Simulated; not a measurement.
Start from `OC1([SiH3])CC1` and change one atom or group to get `O[C]1([AlH2])CC1`.

PBE0-D4/def2-TZVP geometries, multiplicity 1. Each molecule was computed in one conformer, which needn't be the lowest.

```json
{"property": "size of the dipole moment (PBE/def2-TZVPP) / D", "`OC1([SiH3])CC1`": "1.21"}
{"property": "HOMO energy (B3LYP/def2-TZVPP) / eV", "`OC1([SiH3])CC1`": "-7.15"}
{"property": "LUMO energy (PBE0/def2-TZVPP) / eV", "`OC1([SiH3])CC1`": "0.56"}
{"property": "HOMO energy (PBE/def2-TZVPP) / eV", "`OC1([SiH3])CC1`": "-5.97"}
{"property": "LUMO energy (PBE/def2-TZVPP) / eV", "`OC1([SiH3])CC1`": "-0.29"}
{"property": "HOMO–LUMO gap (PBE0/def2-TZVPP) / eV", "`OC1([SiH3])CC1`": "7.92"}
```

Problem. What does the change do to each property? (An estimate is asked.)

Solution. The program gave:
```tsv
property	`O[C]1([AlH2])CC1`	shift
size of the dipole moment (PBE/def2-TZVPP) / D	1.06	-0.15
HOMO energy (B3LYP/def2-TZVPP) / eV	-6.63	0.52
LUMO energy (PBE0/def2-TZVPP) / eV	-1.41	-1.97
HOMO energy (PBE/def2-TZVPP) / eV	-5.49	0.48
LUMO energy (PBE/def2-TZVPP) / eV	-2.17	-1.88
HOMO–LUMO gap (PBE0/def2-TZVPP) / eV	5.42	-2.50
```

With PBE0 the HOMO rises by 0.54 eV and the LUMO falls by 1.97 eV, so the gap narrows by about 2.51 eV. PBE moves the HOMO by 0.48 eV and ωB97M-V by 0.56 eV. Dipoles are sizes alone; their direction can turn.

B3LYP here is the variant with VWN-RPA as its local correlation; programs differ in this.

Positive LUMOs are unbound, so they and the gaps depend on the basis.

Wall times of runs on species here (12 to 13 atoms): PBE0-D4/def2-TZVPP single point (2 runs), 2.2 to 2.4 s each; wB97M-V/def2-TZVPP single point (2 runs), 7.5 to 8 s each; PBE0-D4/def2-TZVP relaxation (2 runs), 18 to 21 s each. They ran on 4 threads of Intel Xeon Platinum 8488C. The hosts were shared, so the times are rough. The program was a development build.
